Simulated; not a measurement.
Final energies of [CaCl]+ ([Cl][Ca+]) in kcal/mol relative to the state "singlet", each level at its own relaxed geometry (unnamed code in def2-TZVP; correlated levels with the program's default frozen cores; open shells unrestricted; singlets unrestricted at PBE, unrestricted at r2SCAN, unrestricted at B3LYP (VWN5), unrestricted at PBE0, unrestricted at CCSD(T)). These are local relaxations, not a global search.

The multiplicity alone is fixed; the levels may sit in different spatial states of the open shells.

CCSD(T) started from a stationary point reached with PBE0/def2-TZVP, and so inherits that basin.

The structure taken as zero, at frozen-core CCSD(T)/def2-TZVP:

```xyz
2

Ca    -0.6808    -0.6942    -0.6693
Cl     0.6808     0.6942     0.6693
```
Charge +1, spin multiplicity 1.

```tsv
state	ends at CCSD(T) as	PBE	r2SCAN	B3LYP (VWN5)	PBE0	CCSD(T)
triplet	bonds of the start (C∞v)	97.3	98.9	90.9	94.3	84.3
singlet	bonds of the start (C∞v)	0.0	0.0	0.0	0.0	0.0
```

Frozen core orbitals: 10, fewer than the noble-gas cores hold.
